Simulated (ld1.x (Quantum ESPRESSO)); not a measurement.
**PBE PAW dataset for arsenic, scalar-relativistic all-electron reference.**

arsenic, PAW, made with ld1.x (Quantum ESPRESSO) 7.5 (PBE, scalar-relativistic). Core [Ne], reference 3s2 3p6 3d10 4s2 4p2 (charge +1). Waves: 3s (bound): rcut 0.80, rcutus 0.85 bohr; 4s (bound): rcut 0.80, rcutus 0.85 bohr; 3p (bound): rcut 0.85, rcutus 0.90 bohr; 4p (bound): rcut 0.85, rcutus 0.90 bohr; 3d (bound): rcut 0.70, rcutus 0.90 bohr; 3d channel at -3.15 Ry: rcut 0.70, rcutus 0.90 bohr; 4f channel at 0.4 Ry: rcut 0.65, rcutus 0.80 bohr; 4f channel at 2.15 Ry: rcut 0.65, rcutus 0.80 bohr. Local part: all-electron potential smoothed inside 0.70 bohr (lloc = -2). Core correction: a·sin(br)/r model core, default radius (ld1.x builds one for every PAW set, though the input has nlcc=.false.). Augmentation charge: PSQ, radius 0.55 bohr.

All-electron outer shells of the reference configuration (PBE, scalar-relativistic, ld1.x):

```csv
shell,level (eV),outermost node (bohr),outermost maximum (bohr)
2p,-1313.47,–,0.14
3s,-200.08,0.25,0.52
3p,-143.45,0.22,0.52
3d,-50.40,–,0.47
4s,-23.36,0.73,1.59
4p,-13.34,0.78,1.90
```

**Question.** Is a potential produced?

**Answer.** No. ld1.x (Quantum ESPRESSO) 7.5 stopped with "compute_chi: chi too large beyond r_c": the function χ = (ε − T − V_loc)φ does not vanish beyond the cutoff radius.

Timing: the calculation behind this lasted 0.14 s of wall time on one thread (processor not recorded).
